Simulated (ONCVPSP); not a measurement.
**Plane-wave convergence, ONCV potential for vanadium**

vanadium (V), optimised norm-conserving Vanderbilt (ONCV), made with ONCVPSP 4.0.1 (BLYP, fully relativistic). Core [Ne] 3s2, reference 3p6 3d4 4s1. Waves: 4s: rc 2.90 bohr, ncon 4, nbas 9, qcut 2.4 1/bohr, 2 projectors, debl 1.4 Ha; 3p: rc 0.95 bohr, ncon 4, nbas 8, qcut 7.3 1/bohr, 2 projectors, debl 3.7 Ha; 3d: rc 1.15 bohr, ncon 4, nbas 8, qcut 7.2 1/bohr, 2 projectors, debl 1.7 Ha. Local part: polynomial inside 0.80 bohr (lpopt 5, dvloc0 0 Ha). Core correction: none.

Open shells are filled in proportion to 2j + 1.

Question: For each optimised wave give the share of its norm inside rc, the residual kinetic energy above qcut (Ha) and the cutoffs (Ha) for errors of 10, 1, 0.1 and 0.01 mHa per electron.

Answer:

| wave | norm inside rc | residual KE | 10 mHa | 1 mHa | 0.1 mHa | 0.01 mHa |
| --- | --- | --- | --- | --- | --- | --- |
| 4s | 0.360 | 4.2e-04 | 1.3 | 2.5 | 8.9 | 26.3 |
| s projector 2 | 0.166 | 2.4e-02 | 3.3 | 7.7 | 30.5 | 36.5 |
| 3p j=3/2 | 0.480 | 1.6e-03 | 16.7 | 39.9 | 200.3 | 235.2 |
| p projector 2 j=3/2 | 0.052 | 3.6e-04 | 15.5 | 20.8 | 73.0 | 277.9 |
| 3p j=1/2 | 0.488 | 1.5e-03 | 17.0 | 38.1 | 199.9 | 234.9 |
| p projector 2 j=1/2 | 0.052 | 3.2e-04 | 15.8 | 21.1 | 69.1 | 274.3 |
| 3d j=5/2 | 0.386 | 6.7e-02 | 91.4 | 171.1 | 211.4 | not reached |
| d projector 2 j=5/2 | 0.176 | 9.0e-02 | 36.6 | 141.5 | 232.4 | 303.0 |
| 3d j=3/2 | 0.389 | 6.8e-02 | 92.1 | 171.2 | 212.5 | not reached |
| d projector 2 j=3/2 | 0.176 | 9.0e-02 | 36.7 | 141.8 | 232.5 | 303.2 |

The occupied waves need 171 Ha and 213 Ha for 1 and 0.1 mHa. Note: ghosts flagged at negative energy: s at -158.6 eV; no localised positive-energy state flagged. A true bound ghost makes a file unfit for plane-wave use. 1 of 4 tests not solved or not reliable.

The ONCVPSP run behind this needed 7.6 s of wall time on one thread (processor not recorded).
